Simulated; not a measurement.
The numbers below are computed, except where a source is named.
Isoelectronic series with 5 electrons, each ion in its NIST ground configuration. Level of theory: scalar-relativistic Kohn-Sham, LDA (Slater exchange, Perdew-Wang correlation), spin-polarised, spherical densities, finite nucleus; open shells are filled with parallel spins first (spin-orbit coupling, left out, can overturn this in heavy ions); Fermi nuclear charge, rms radius of each element as measured or else 0.836 A^(1/3) + 0.57 fm (a radial shooting solver on a logarithmic mesh with Libxc functionals). Total energies (hartree) and orbital eigenvalues (hartree):

ion	configuration	E (hartree)	2p up	2s down
Hg75+	[He] 2s2 2p1	-9488.5069	-767.4700	-833.9084
Pb77+	[He] 2s2 2p1	-10032.1178	-810.0352	-884.2096
Po79+	[He] 2s2 2p1	-10596.5566	-853.9084	-936.6304
Rn81+	[He] 2s2 2p1	-11182.5179	-899.1072	-991.2595
Ra83+	[He] 2s2 2p1	-11791.2770	-945.6488	-1048.231
Th85+	[He] 2s2 2p1	-12423.4968	-993.5525	-1107.639
U87+	[He] 2s2 2p1	-13080.2808	-1042.837	-1169.615
Pu89+	[He] 2s2 2p1	-13762.9827	-1093.523	-1234.314
Cm91+	[He] 2s2 2p1	-14473.4780	-1145.630	-1301.939
Cf93+	[He] 2s2 2p1	-15211.9432	-1199.180	-1372.568
Fm95+	[He] 2s2 2p1	-15980.3587	-1254.196	-1446.422
No97+	[He] 2s2 2p1	-16780.8079	-1310.700	-1523.744
Rf99+	[He] 2s2 2p1	-17614.4590	-1368.716	-1604.709
Sg101+	[He] 2s2 2p1	-18484.3772	-1428.268	-1689.659
Hs103+	[He] 2s2 2p1	-19392.7193	-1489.381	-1778.873
Ds105+	[He] 2s2 2p1	-20339.9635	-1552.085	-1872.492

Timing: 16 timed runs behind this took 0.08 to 0.09 s of wall time each (median 0.08 s), on one thread (processor not recorded).
